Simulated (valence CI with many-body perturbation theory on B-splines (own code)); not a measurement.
**Cm¹⁵⁺ in brief**

Computed by configuration interaction combined with many-body perturbation theory (CI+MBPT): three valence electrons over a frozen Dirac-Fock core [Xe] 4f14 5d10, radial functions for each j: 8 s, 8 p, 9 d, 9 f, 6 g, 3 h, 2 i, with the one-electron correlation potential Σ1, the two-electron term Σ2, the three-electron term Σ3, Breit, model QED; selected CI, second order for the rest (own B-spline code, finite nucleus).

No measured levels were compared; by estimate terms of the open shell hold to a few per cent of their energy, and close levels can change places; configurations with another count of f electrons can be misplaced by thousands of cm⁻¹. Core correlation moves these levels by up to 15000 cm⁻¹, and in measured spectra 5 to 20 % of such shifts remained as error; rates that hang on mixing are uncertain with them. The lowest computed level is not the ground level that NIST lists (2F°5/2, for many ions itself from theory).

Levels are named by their leading jj configuration (3d3/2^4 stands for four electrons in 3d with j = 3/2), which in mixed levels can hold well under half, so a name can repeat and another be missing.

Rates and lifetimes use the calculated energies. Strong lines usually hold to 10 to 20 %, long lifetimes can be off by a factor of two.

**Question.** What is the ground level?

**Answer.** (6s^2 6p1/2) J=1/2, composition 99 % 6s²6p ²P°, g = 0.665.

**Question.** What is the ionisation energy?

**Answer.** 269.21 eV; NIST lists 272 ± 14 eV (theoretical).

**Question.** Name the longest-lived excited levels whose lifetime is computed, and their main decay.

**Answer.** (5f5/2 6s^2) J=5/2 at 38619 cm⁻¹ lives 555 ms, mostly by E2 to (6s^2 6p1/2) J=1/2; (5f7/2^2 6s) J=13/2 at 302700 cm⁻¹ lives 35.1 ms, mostly by M1 to (5f5/2 5f7/2 6s) J=11/2.

**Question.** Among levels below 526780 cm⁻¹, which E1 lines absorb most strongly from the ground level?

**Answer.** to (6s 6p1/2 6p3/2) J=1/2 at 23.87 nm, f = 0.581; to (6s 6p1/2 6p3/2) J=3/2 at 24.33 nm, f = 0.535; to (6s 6p1/2^2) J=1/2 at 45.74 nm, f = 0.124.

**Question.** How well does LS coupling describe the low levels?

**Answer.** Among the lowest 20 levels the leading LS term, summed over configurations, holds 69 % on average. For single configurations the figures are 68 % in LS and 87 % in jj coupling. Terms mix most in the J = 5/2 level at 250770 cm⁻¹, where the leading one holds 25 %.

Run time: the run behind this took 4.9 min of wall time on one thread of AMD EPYC 7R43 (Zen 3). The host was shared with other jobs.
